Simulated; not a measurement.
Reaction (ligand exchange at the In–C bond): `C[CH](C)[InH2]` + H₂S → `[SH][InH2]` + propane

Program: an electronic-structure code. Geometries: PBE0-D4/def2-TZVP. ΔE: electronic, gas phase. CBS: MP2 limit from def2 TZ/QZ plus the TZ coupled-cluster correction, frozen cores. This one scheme is used for every species. Functionals use def2-TZVPP. def2 core potentials past Kr. For In outer-core shells are correlated without core-valence functions, which leaves a few kJ/mol of doubt a bond.

CCSD(T)/CBS gives -33.4 kcal/mol.

Question: Another level gave -36.2 kcal/mol. Which?
A. BLYP-D4/def2-TZVPP
B. CAM-B3LYP-D4/def2-TZVPP
C. RPA@PBE/def2-TZVPP
D. PBE0/def2-TZVPP

Answer: D. PBE0 -36.2, BLYP-D4 -33.8, CAM-B3LYP-D4 -35.1, RPA@PBE/def2-TZVPP -31.7 kcal/mol.

Largest T1 diagnostic among the species: 0.014.

From PBE to PBE0 (25 % exact exchange), in def2-TZVPP and without D4, ΔE moves by −0.9 kcal/mol. At CCSD(T), def2-SVP lies −1.2 kcal/mol from the extrapolated value and def2-TZVPP +0.2 kcal/mol.

CCSD(T)/CBS has its own doubt, a few kJ/mol and more with outer-core shells, so smaller differences from it don't rank the levels.

Wall-clock times of runs on species here (3 to 13 atoms): BLYP-D4/def2-TZVPP single point (4 runs), 0.2 to 5.5 s each; PBE0-D4/def2-TZVP vibrational analysis (4 runs), 2.9 s to 10 min each. They ran on 2 threads (processor not recorded). The program was a development build.
